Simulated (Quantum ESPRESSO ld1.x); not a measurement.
The aim is the francium ion Fr3+ in [Hg] 6p4. This ld1.x (Quantum ESPRESSO 7.5) run was made with `OMP_NUM_THREADS=1 ld1.x < ld1.in > ld1.out`. Can the result be used? Name any fault.

```
 &input
    zed=87.0,
    iswitch=1,
    rel=1,
    lsd=1,
    dft='PW',
    config='[Hg] 6p4',
    verbosity='high',
    xmin=-14.0,
    prefix='ld1',
    max_out_wfc=37,
    file_charge='ld1.rho',
 /
```

Output (excerpt):

```
     Program LD1 v.7.5 starts

     Message from routine scf:
     warning: convergence not achieved
     --------------------------- All-electron run ----------------------------

     scalar relativistic calculation

     atomic number is 87.00
     dft =PW   lsd =1 sic =0 latt =0  beta=0.20 tr2=1.0E-14
     Exchange-correlation= PW
                           (   1   4   0   0   0   0   0)
     mesh =2885 r(mesh) = 100.09221 a.u. xmin =-14.00 dx = 0.00800
     1 Ry =  13.60569312 eV, c = 137.03599908

     n l     nl                  e(Ry)          e(Ha)          e(eV)
     1 0     1S 1( 1.00)   -7450.680880663   -3725.340440331-101371.6776197
     2 0     2S 1( 1.00)   -1364.801303450    -682.400651725 -18569.0677086
     2 1     2P 1( 3.00)   -1153.936156058    -576.968078029 -15700.1012229
     3 0     3S 1( 1.00)    -338.195252136    -169.097626068  -4601.3808162
     3 1     3P 1( 3.00)    -278.802272935    -139.401136467  -3793.2981675
     4 0     4S 1( 1.00)     -83.333106464     -41.666553232  -1133.8046735
     4 1     4P 1( 3.00)     -63.897842031     -31.948921015   -869.3744299
     3 2     3D 1( 5.00)    -222.863046005    -111.431523002  -3032.2062124
     5 0     5S 1( 1.00)     -18.377866681      -9.188933341   -250.0436143
     5 1     5P 1( 3.00)     -12.614437653      -6.307218826   -171.6281676
     4 2     4D 1( 5.00)     -42.879066649     -21.439533325   -583.3994222
     6 0     6S 1( 1.00)      -4.082821857      -2.041410928    -55.5496213
     5 2     5D 1( 5.00)      -6.294897500      -3.147448750    -85.6464436
     4 3     4F 1( 7.00)     -20.045809718     -10.022904859   -272.7371354
     6 1     6P 1( 3.00)      -2.770162181      -1.385081090    -37.6899765
     1 0     1S 2( 1.00)   -7450.676050468   -3725.338025234-101371.6119015
     2 0     2S 2( 1.00)   -1364.798777147    -682.399388573 -18569.0333365
     2 1     2P 2( 3.00)   -1153.932563768    -576.966281884 -15700.0523473
     3 0     3S 2( 1.00)    -338.192200812    -169.096100406  -4601.3393008
     3 1     3P 2( 3.00)    -278.798946846    -139.399473423  -3793.2529138
     4 0     4S 2( 1.00)     -83.328352350     -41.664176175  -1133.7399905
     4 1     4P 2( 3.00)     -63.892717182     -31.946358591   -869.3047028
     3 2     3D 2( 5.00)    -222.859944547    -111.429972273  -3032.1640149
     5 0     5S 2( 1.00)     -18.365311294      -9.182655647   -249.8727896
     5 1     5P 2( 3.00)     -12.600173471      -6.300086735   -171.4340935
     4 2     4D 2( 5.00)     -42.873480657     -21.436740328   -583.3234209
     6 0     6S 2( 1.00)      -3.993688678      -1.996844339    -54.3369026
     5 2     5D 2( 5.00)      -6.269209202      -3.134604601    -85.2969365
     4 3     4F 2( 7.00)     -20.039881793     -10.019940896   -272.6564819
     6 1     6P 2( 1.00)      -2.672352522      -1.336176261    -36.3592083

     final scf error:  3.0E-13 reached in 201 iterations

     Etot =  -48487.942824 Ry,  -24243.971412 Ha, -659712.070229 eV
     Total magnetization:    2.00 Bohr mag.

     Ekin =   55857.898550 Ry,   27928.949275 Ha,  759985.426167 eV
     Encl = -121690.514426 Ry,  -60845.257213 Ha,-1655683.795264 eV
     Eh   =   18173.821464 Ry,    9086.910732 Ha,  247267.437706 eV
     Exc  =    -829.148411 Ry,    -414.574206 Ha,  -11281.138838 eV
```

Answer. Yes, it can be used (usable despite the warning). The line at issue: xmin=-14.0. The mesh starts very near the nucleus, where rounding noise provokes warnings (final residual 3e-13); the energy differs from the default mesh by -0.0002665 hartree, which is rather the error of the default start. The sound input gives -24243.971 hartree.

Time and hardware: of two timed runs behind this (1 unconverged or failed), the shorter lasted 0.94 s of wall time and the longer 2.8 s, on one thread (processor not recorded).
